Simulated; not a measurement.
All-electron atom: neutral bohrium in [Rn] 5f14 7s2 6d(up 4, down 1) (spins set by hand, not the high-spin state).

Method: scalar-relativistic Kohn-Sham, PBEsol, spin-polarised, spherical densities, point nucleus; computed with a radial shooting solver on a logarithmic mesh with Libxc functionals.

Energy parts (eV):
| part | energy |
|---|---|
| total | -1130899.23 |
| kinetic | 1459474.75 |
| electron-nucleus | -2981969.53 |
| Hartree | 408390.40 |
| exchange-correlation | -16794.85 |

Orbitals (lengths in bohr, moments of r in powers of bohr; <r^-3> diverges for s and p1/2):
[
 {"orbital": "1s down", "occ.": "1", "eigenvalue (eV)": "-170741.0", "<r^-3>": "-", "<r>": "0.01063"},
 {"orbital": "1s up", "occ.": "1", "eigenvalue (eV)": "-170741.0", "<r^-3>": "-", "<r>": "0.01063"},
 {"orbital": "2s up", "occ.": "1", "eigenvalue (eV)": "-33994.80", "<r^-3>": "-", "<r>": "0.04464"},
 {"orbital": "2s down", "occ.": "1", "eigenvalue (eV)": "-33994.74", "<r^-3>": "-", "<r>": "0.04464"},
 {"orbital": "2p up", "occ.": "3", "eigenvalue (eV)": "-26202.33", "<r^-3>": "93430", "<r>": "0.04412"},
 {"orbital": "2p down", "occ.": "3", "eigenvalue (eV)": "-26202.27", "<r^-3>": "93430", "<r>": "0.04412"},
 {"orbital": "3s up", "occ.": "1", "eigenvalue (eV)": "-8982.841", "<r^-3>": "-", "<r>": "0.1161"},
 {"orbital": "3s down", "occ.": "1", "eigenvalue (eV)": "-8982.819", "<r^-3>": "-", "<r>": "0.1161"},
 {"orbital": "3p up", "occ.": "3", "eigenvalue (eV)": "-6892.523", "<r^-3>": "24110", "<r>": "0.1247"},
 {"orbital": "3p down", "occ.": "3", "eigenvalue (eV)": "-6892.500", "<r^-3>": "24110", "<r>": "0.1247"},
 {"orbital": "3d up", "occ.": "5", "eigenvalue (eV)": "-5526.650", "<r^-3>": "2256", "<r>": "0.1146"},
 {"orbital": "3d down", "occ.": "5", "eigenvalue (eV)": "-5526.606", "<r^-3>": "2256", "<r>": "0.1146"},
 {"orbital": "4s up", "occ.": "1", "eigenvalue (eV)": "-2492.223", "<r^-3>": "-", "<r>": "0.2483"},
 {"orbital": "4s down", "occ.": "1", "eigenvalue (eV)": "-2492.171", "<r^-3>": "-", "<r>": "0.2483"},
 {"orbital": "4p up", "occ.": "3", "eigenvalue (eV)": "-1816.000", "<r^-3>": "6849", "<r>": "0.2758"},
 {"orbital": "4p down", "occ.": "3", "eigenvalue (eV)": "-1815.952", "<r^-3>": "6849", "<r>": "0.2758"},
 {"orbital": "4d up", "occ.": "5", "eigenvalue (eV)": "-1295.715", "<r^-3>": "600.2", "<r>": "0.2848"},
 {"orbital": "4d down", "occ.": "5", "eigenvalue (eV)": "-1295.658", "<r^-3>": "600.2", "<r>": "0.2848"},
 {"orbital": "4f up", "occ.": "7", "eigenvalue (eV)": "-794.0048", "<r^-3>": "140.3", "<r>": "0.2720"},
 {"orbital": "4f down", "occ.": "7", "eigenvalue (eV)": "-793.9516", "<r^-3>": "140.3", "<r>": "0.2720"},
 {"orbital": "5s up", "occ.": "1", "eigenvalue (eV)": "-611.4945", "<r^-3>": "-", "<r>": "0.4951"},
 {"orbital": "5s down", "occ.": "1", "eigenvalue (eV)": "-611.3725", "<r^-3>": "-", "<r>": "0.4951"},
 {"orbital": "5p up", "occ.": "3", "eigenvalue (eV)": "-390.0514", "<r^-3>": "1881", "<r>": "0.5696"},
 {"orbital": "5p down", "occ.": "3", "eigenvalue (eV)": "-389.9452", "<r^-3>": "1881", "<r>": "0.5697"},
 {"orbital": "5d up", "occ.": "5", "eigenvalue (eV)": "-205.2447", "<r^-3>": "142.2", "<r>": "0.6492"},
 {"orbital": "5d down", "occ.": "5", "eigenvalue (eV)": "-205.1372", "<r^-3>": "142.2", "<r>": "0.6490"},
 {"orbital": "6s up", "occ.": "1", "eigenvalue (eV)": "-98.5173", "<r^-3>": "-", "<r>": "1.050"},
 {"orbital": "6s down", "occ.": "1", "eigenvalue (eV)": "-97.9282", "<r^-3>": "-", "<r>": "1.047"},
 {"orbital": "6p up", "occ.": "3", "eigenvalue (eV)": "-44.1581", "<r^-3>": "320.2", "<r>": "1.335"},
 {"orbital": "6p down", "occ.": "3", "eigenvalue (eV)": "-42.9840", "<r^-3>": "326.7", "<r>": "1.327"},
 {"orbital": "5f up", "occ.": "7", "eigenvalue (eV)": "-36.0937", "<r^-3>": "21.46", "<r>": "0.8327"},
 {"orbital": "5f down", "occ.": "7", "eigenvalue (eV)": "-35.7978", "<r^-3>": "21.60", "<r>": "0.8288"},
 {"orbital": "7s up", "occ.": "1", "eigenvalue (eV)": "-7.9096", "<r^-3>": "-", "<r>": "2.824"},
 {"orbital": "7s down", "occ.": "1", "eigenvalue (eV)": "-6.6146", "<r^-3>": "-", "<r>": "2.927"},
 {"orbital": "6d up", "occ.": "4", "eigenvalue (eV)": "-5.0494", "<r^-3>": "10.53", "<r>": "2.183"},
 {"orbital": "6d down", "occ.": "1", "eigenvalue (eV)": "-3.5066", "<r^-3>": "10.24", "<r>": "2.263"}
]

The highest occupied level is 6d down at -3.507 eV. Summed over all electrons, <r^2> = 84.11 bohr^2, which gives a Langevin (diamagnetic) susceptibility term of -66.6 x 10^-6 cm^3/mol.

Time and hardware: the run behind this took 0.56 s of wall time on one thread (processor not recorded).
